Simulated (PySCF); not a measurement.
Isomers of C3H16Si4, mass 164.033 u with the commonest isotopes. Method used: PBE0-D3(BJ)/def2-SVP geometry optimisation, gas phase in PySCF. One conformer each, none proved a minimum here; rigid rotors.

Problem. Order these by rotational constant B, smallest first.
A. `[CH3:1][SiH2:2][C@H:3]([SiH3:4])[SiH2:5][CH2:6][SiH3:7]` with C1–Si2–C3–Si4 65°, Si2–C3–Si5–C6 -56°, C3–Si5–C6–Si7 -56°
B. `[SiH3:1][CH2:2][SiH2:3][CH2:4][SiH2:5][CH2:6][SiH3:7]` with Si1–C2–Si3–C4 58°, C2–Si3–C4–Si5 179°, Si3–C4–Si5–C6 -63°, C4–Si5–C6–Si7 -177°
C. `[CH3:1][CH2:2][SiH2:3][Si@@H:4]([SiH3:5])[SiH2:6][CH3:7]` with C1–C2–Si3–Si4 180°, C2–Si3–Si4–Si5 -41°, Si3–Si4–Si6–C7 -52°
D. `CC(C)[Si]([SiH3])([SiH3])[SiH3]`
E. `[CH3:1][CH2:2][CH2:3][SiH2:4][SiH:5]([SiH3:6])[SiH3:7]` with C1–C2–C3–Si4 179°, C2–C3–Si4–Si5 -179°, C3–Si4–Si5–Si6 61°
F. `[CH3:1][CH2:2][CH2:3][SiH2:4][SiH2:5][SiH2:6][SiH3:7]` with C1–C2–C3–Si4 -179°, C2–C3–Si4–Si5 180°, C3–Si4–Si5–Si6 177°, Si4–Si5–Si6–Si7 57°
G. `[CH3:1][Si@@H:2]([CH2:3][SiH3:4])[CH:5]([SiH3:6])[SiH3:7]` with C1–Si2–C3–Si4 -55°, C1–Si2–C5–Si6 -47°

Solution. B (340.2 MHz), F (373.6 MHz), E (470.1 MHz), G (664.6 MHz), A (684.1 MHz), C (723.4 MHz), D (887.4 MHz).

Problem. Order these by rotational constant A, smallest first.
A. `[CH3:1][CH:2]([CH3:3])[SiH2:4][SiH2:5][SiH2:6][SiH3:7]` with C1–C2–Si4–Si5 -177°, C2–Si4–Si5–Si6 45°, Si4–Si5–Si6–Si7 54°
B. `[SiH3][Si]([SiH3])(C(C)C)[SiH3]`
C. `[CH3:1][CH2:2][CH2:3][SiH2:4][SiH:5]([SiH3:6])[SiH3:7]` with C1–C2–C3–Si4 179°, C2–C3–Si4–Si5 -179°, C3–Si4–Si5–Si6 61°
D. `[CH3:1][Si@@H:2]([CH2:3][SiH3:4])[CH:5]([SiH3:6])[SiH3:7]` with C1–Si2–C3–Si4 -55°, C1–Si2–C5–Si6 -47°
E. `[CH3:1][CH2:2][CH2:3][SiH2:4][SiH2:5][SiH2:6][SiH3:7]` with C1–C2–C3–Si4 -179°, C2–C3–Si4–Si5 180°, C3–Si4–Si5–Si6 177°, Si4–Si5–Si6–Si7 57°
F. `[CH3:1][CH2:2][SiH2:3][Si@@H:4]([SiH3:5])[SiH2:6][CH3:7]` with C1–C2–Si3–Si4 180°, C2–Si3–Si4–Si5 -41°, Si3–Si4–Si6–C7 -52°
G. `[CH3:1][SiH2:2][C@H:3]([SiH3:4])[SiH2:5][CH2:6][SiH3:7]` with C1–Si2–C3–Si4 65°, Si2–C3–Si5–C6 -56°, C3–Si5–C6–Si7 -56°
H. `[SiH3:1][CH2:2][SiH2:3][CH2:4][SiH2:5][CH2:6][SiH3:7]` with Si1–C2–Si3–C4 58°, C2–Si3–C4–Si5 179°, Si3–C4–Si5–C6 -63°, C4–Si5–C6–Si7 -177°

Solution. B (966.9 MHz), F (1159 MHz), A (1387 MHz), G (1469 MHz), D (1558 MHz), C (1784 MHz), E (2467 MHz), H (3966 MHz).

Problem. Order these by out-of-plane moment Σ m c² = (Ia + Ib − Ic)/2, smallest first.
A. `[CH3:1][CH:2]([CH3:3])[SiH2:4][SiH2:5][SiH2:6][SiH3:7]` with C1–C2–Si4–Si5 -177°, C2–Si4–Si5–Si6 45°, Si4–Si5–Si6–Si7 54°
B. `[CH3:1][CH2:2][CH2:3][SiH2:4][SiH:5]([SiH3:6])[SiH3:7]` with C1–C2–C3–Si4 179°, C2–C3–Si4–Si5 -179°, C3–Si4–Si5–Si6 61°
C. `[CH3:1][CH2:2][CH2:3][SiH2:4][SiH2:5][SiH2:6][SiH3:7]` with C1–C2–C3–Si4 -179°, C2–C3–Si4–Si5 180°, C3–Si4–Si5–Si6 177°, Si4–Si5–Si6–Si7 57°
D. `[SiH3][Si]([SiH3])([SiH3])C(C)C`
E. `[CH3:1][CH2:2][SiH2:3][Si@@H:4]([SiH3:5])[SiH2:6][CH3:7]` with C1–C2–Si3–Si4 180°, C2–Si3–Si4–Si5 -41°, Si3–Si4–Si6–C7 -52°
F. `[CH3:1][Si@@H:2]([CH2:3][SiH3:4])[CH:5]([SiH3:6])[SiH3:7]` with C1–Si2–C3–Si4 -55°, C1–Si2–C5–Si6 -47°
G. `[CH3:1][SiH2:2][C@H:3]([SiH3:4])[SiH2:5][CH2:6][SiH3:7]` with C1–Si2–C3–Si4 65°, Si2–C3–Si5–C6 -56°, C3–Si5–C6–Si7 -56°
H. `[SiH3:1][CH2:2][SiH2:3][CH2:4][SiH2:5][CH2:6][SiH3:7]` with Si1–C2–Si3–C4 58°, C2–Si3–C4–Si5 179°, Si3–C4–Si5–C6 -63°, C4–Si5–C6–Si7 -177°

Solution. H (27.08 u·Å²), B (34.58 u·Å²), C (36.22 u·Å²), F (88.20 u·Å²), G (108.19 u·Å²), A (127.49 u·Å²), E (138.02 u·Å²), D (229.57 u·Å²).

```json
{"SMILES": "[SiH3]C[SiH2]C[SiH2]C[SiH3]", "point group": "C1", "Ia (u·Å²)": "127.42", "Ib (u·Å²)": "1485.39", "Ic (u·Å²)": "1558.65", "κ": "-0.99", "μa (D)": "0.98", "μb (D)": "0.81", "μc (D)": "1.22"}
{"SMILES": "CC[SiH2][Si@@H]([SiH3])[SiH2]C", "point group": "C1", "Ia (u·Å²)": "436.05", "Ib (u·Å²)": "698.59", "Ic (u·Å²)": "858.60", "κ": "-0.53", "μa (D)": "0.65", "μb (D)": "0.68", "μc (D)": "1.05"}
{"SMILES": "C[Si@@H](C[SiH3])C([SiH3])[SiH3]", "point group": "C1", "Ia (u·Å²)": "324.40", "Ib (u·Å²)": "760.40", "Ic (u·Å²)": "908.41", "κ": "-0.78", "μa (D)": "0.37", "μb (D)": "0.57", "μc (D)": "0.27"}
{"SMILES": "CCC[SiH2][SiH2][SiH2][SiH3]", "point group": "C1", "Ia (u·Å²)": "204.87", "Ib (u·Å²)": "1352.84", "Ic (u·Å²)": "1485.27", "κ": "-0.97", "μa (D)": "1.18", "μb (D)": "0.12", "μc (D)": "0.12"}
{"SMILES": "CC(C)[SiH2][SiH2][SiH2][SiH3]", "point group": "C1", "Ia (u·Å²)": "364.35", "Ib (u·Å²)": "768.42", "Ic (u·Å²)": "877.79", "κ": "-0.80", "μa (D)": "0.61", "μb (D)": "0.41", "μc (D)": "0.53"}
{"SMILES": "CC(C)[Si]([SiH3])([SiH3])[SiH3]", "point group": "–", "Ia (u·Å²)": "522.67", "Ib (u·Å²)": "569.52", "Ic (u·Å²)": "633.05", "κ": "0.06", "μa (D)": "1.14", "μb (D)": "0.00", "μc (D)": "0.58"}
{"SMILES": "CCC[SiH2][SiH]([SiH3])[SiH3]", "point group": "C1", "Ia (u·Å²)": "283.31", "Ib (u·Å²)": "1075.11", "Ic (u·Å²)": "1289.26", "κ": "-0.89", "μa (D)": "1.10", "μb (D)": "0.14", "μc (D)": "0.27"}
{"SMILES": "C[SiH2][C@H]([SiH3])[SiH2]C[SiH3]", "point group": "C1", "Ia (u·Å²)": "344.00", "Ib (u·Å²)": "738.78", "Ic (u·Å²)": "866.40", "κ": "-0.77", "μa (D)": "0.23", "μb (D)": "0.71", "μc (D)": "0.65"}
```

Time and hardware: 8 timed runs behind this (PBE0-D3(BJ)/def2-SVP geometry optimisation; inputs of 23 atoms) took 2.4 to 7.6 min of wall time each (median 4.3 min), on one thread of Arm Neoverse N1 or Intel Xeon 6975P-C. The hosts were shared, so the times are rough.
